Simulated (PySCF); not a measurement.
Isomers C4H11NO3Si2:

A. `C(C(N)=O)COC(=O)[SiH2][SiH3]`
B. `InChI=1S/C4H11NO3Si2/c1-5-10-8-4(6)2-3-7-9/h2-3,5H,10H2,1,9H3/b3-2+`
C. `InChI=1S/C4H11NO3Si2/c5-10(8-9)2-1-7-4(6)3-10/h1-3,5H2,9H3/t10-/m1/s1`

Spectrum 1. 1H NMR (300 MHz, computed): δ 7.92 (d, 1H), 5.18 (d, 1H), 5.13 (s, 2H), 5.00 (s, 3H), 2.74 (s, 3H), 1.20 (br s, 1H). 13C{1H} NMR (computed): δ 173.1 (C), 170.2 (CH), 105.9 (CH), 29.1 (CH3).

Spectrum 2. 1H NMR (300 MHz, computed): δ 8.23 (br, 1H), 4.59 (t, 2H), 4.43 (br, 1H), 4.22 (q, 2H), 3.63 (t, 3H), 2.44 (t, 2H). 13C{1H} NMR (computed): δ 195.2 (C), 171.5 (C), 68.1 (CH2), 43.6 (CH2).

Spectrum 3. 1H NMR (300 MHz, computed): δ 5.17 (s, 3H), 4.57 (m, 1H), 4.02 (m, 1H), 2.32 (m, 1H), 2.01 (m, 1H), 1.19 (m, 1H), 0.74 (m, 1H), 0.68 (br s, 2H). 13C{1H} NMR (computed): δ 174.9 (C), 66.0 (CH2), 30.7 (CH2), 20.6 (CH2).

Theory: NMR shieldings at PBE0/pcSseg-1/GIAO, geometry: GFN2-xTB, in PySCF (one averaged value for each set of equivalent atoms, in vacuum, one conformer, no relativistic terms).

References, each an isolated molecule treated in the same way: 1H, 13C vs TMS. Where no couplings were computed, multiplicities follow the n + 1 count of equivalent neighbours, and m marks all less simple cases (inequivalent or close neighbours, rings, F or P nearby). Acid and N–H amide carbonyl carbons lie up to 10 ppm further downfield in solution (hydrogen bonding). Shifts are as computed. Against solution values, carbons near 30 ppm lie about +3 ppm off and those near 130 ppm about +5 ppm. Of 1309 compounds with measured shifts, 239 miss one by over three times the rms of a fit or turn the order of signals round; such compounds aren't used in these exercises. Groups on amide-type nitrogens are kept apart (slow C–N rotation). OH and NH positions are gas-phase values without hydrogen bonding to other molecules.

Task: Match each spectrum to its structure.

Result: 1–B, 2–A, 3–C.

- Spectrum 1 (B): 4 13C signals; δC 170.2 is an alkene carbon bearing oxygen; δC 105.9 is a β carbon of an enol-ether or enamine type C=C.
- Spectrum 2 (A): 4 13C signals; δC 171.5 is an amide carbonyl carbon; δC 68.1 is an sp3 CH2 bonded to O.
- Spectrum 3 (C): 4 13C signals; δC 174.9 is an ester carbonyl carbon; δC 66.0 is an sp3 CH2 bonded to O.

Timing: 3 timed runs behind this (PBE0/pcSseg-1 NMR shielding; inputs of 21 atoms) took 52 to 56 s of wall time each, on one thread of Arm Neoverse V2. The hosts were shared with other jobs, which can slow a run.
